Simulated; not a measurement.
`[BH2][GeH]([CH3])[F]` → `BC` + `[F][GeH]`  (germylene formation by 1,1-elimination)

Gas-phase electronic energies from the program, PBE0-D4/def2-TZVP geometries. CCSD(T)/CBS is the MP2 limit (def2-TZVPP, def2-QZVPP) plus CCSD(T) − MP2 in def2-TZVPP, frozen cores. This one scheme is used for every species. DFT in def2-TZVPP. For Ge outer-core shells are correlated without core-valence functions, which leaves a few kJ/mol of doubt a bond. Scalar relativity is left out up to krypton.

(1) Is it downhill or uphill in electronic energy at CCSD(T)/CBS, and by how much? (Estimate.)

(2) What do these levels give: PBE0-D4, SCS-MP2/def2-TZVPP, CCSD/def2-TZVPP, CCSD(T)/def2-TZVPP, HF/def2-QZVPP, HF/CBS(def2)? (An estimate is asked.)

Largest T1 diagnostic among the species: 0.014.

Results:

(1) The program gave: Uphill: ΔE = +23.3 kcal/mol.

(2) The program gave: PBE0-D4 23.5, SCS-MP2/def2-TZVPP 24.4, CCSD/def2-TZVPP 24.4, CCSD(T)/def2-TZVPP 25.1, HF/def2-QZVPP 17.4, HF/CBS(def2) 17.3 kcal/mol.

The D4 term adds +2.7 kcal/mol with B3LYP and +1.5 kcal/mol with PBE0; it sums over pairs of atoms, weighted by their polarisabilities, and B3LYP, whose exchange is more repulsive, gets the larger term. From PBE to PBE0 (25 % exact exchange), in def2-TZVPP and without D4, ΔE moves by +3.7 kcal/mol.

B3LYP here is the variant with VWN-RPA as its local correlation; programs differ in this.

Wall-clock times of runs on species here (3 to 10 atoms): PBE0-D4/def2-TZVPP single point (3 runs), 1.1 to 2.9 s each on 2 to 4 threads; MP2/def2-QZVPP single point, 29 s on 4 threads. The processor was Arm Neoverse V1 (where recorded). Some hosts were shared, and the program was a development build.
